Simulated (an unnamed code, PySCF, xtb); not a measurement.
Reaction R1 → P1, each structure at its B3LYP-D3(BJ)/def2-TZVP stationary point, reached from a drawn start; harmonic modes at that level show minima.
R1, GeH9NOSi (SMILES N.[SiH3][O][GeH3]) (charge 0, multiplicity 1, Z-matrix in Å and degrees):
```
O
Si 1 1.6414
H 2 1.4781 1 107.91
H 2 1.4841 3 109.50 1 -120.81
H 2 1.4845 3 109.74 4 -118.61
Ge 1 1.7911 2 134.51 3 169.93
H 6 1.5328 1 105.99 2 -143.97
H 6 1.5360 7 111.84 1 116.92
H 6 1.5391 7 111.90 8 125.73
H 1 2.2552 2 124.10 3 -34.44
N 10 1.0145 1 159.28 2 -152.52
H 11 1.0130 10 107.87 1 -68.82
H 11 1.0131 12 107.72 10 -116.16
```
P1, GeH9NOSi (SMILES N[SiH3].[OH][GeH3]) (charge 0, multiplicity 1):
```
atom    x (Å)    y (Å)    z (Å)
----  -------  -------  -------
Si    -1.5718   0.8982  -0.7361
N     -0.0369   1.6588  -0.4100
H     -2.2122   0.6350   0.5693
H     -2.5006   1.7052  -1.5681
H     -1.2862  -0.3662  -1.4479
H     -0.0409   2.4677   0.1975
H      0.5704   1.8407  -1.1982
O      1.5796  -0.2201   1.1932
Ge     1.1849  -1.9052   0.7637
H      1.0573   0.4180   0.6720
H      2.0665  -2.7705   1.6741
H     -0.3128  -2.1889   1.0152
H      1.5026  -2.1725  -0.7247
```

P less R. No zero-point or thermal terms; no spin–orbit coupling. One arrangement of each flexible species, with no search for the lowest. No counterpoise correction.

Correlated levels freeze the cores. In cc and def2 sets filled d and f shells under p-block atoms count as core.

The values were computed with the unnamed code with Gaussian orbitals; PySCF for M06-2X; xtb for the GFN methods. Each number belongs to the level named beside it.

The comparison value is 43.7 kJ/mol (CCSD(T)/def2-TZVPPD). It is a level with limits of its own, not the exact answer.

Question: Order these levels by how close they come to the comparison value for the reaction energy, closest first: M06-2X/def2-TZVPPD, BLYP/def2-TZVPPD, PBE/def2-TZVPPD, GFN2-xTB, SVWN5/def2-TZVPPD. Give each level's value less the comparison value.

Answer: M06-2X/def2-TZVPPD (0.5 kJ/mol), BLYP/def2-TZVPPD (-3.6 kJ/mol), GFN2-xTB (-4.7 kJ/mol), PBE/def2-TZVPPD (-11.7 kJ/mol), SVWN5/def2-TZVPPD (-19.8 kJ/mol)
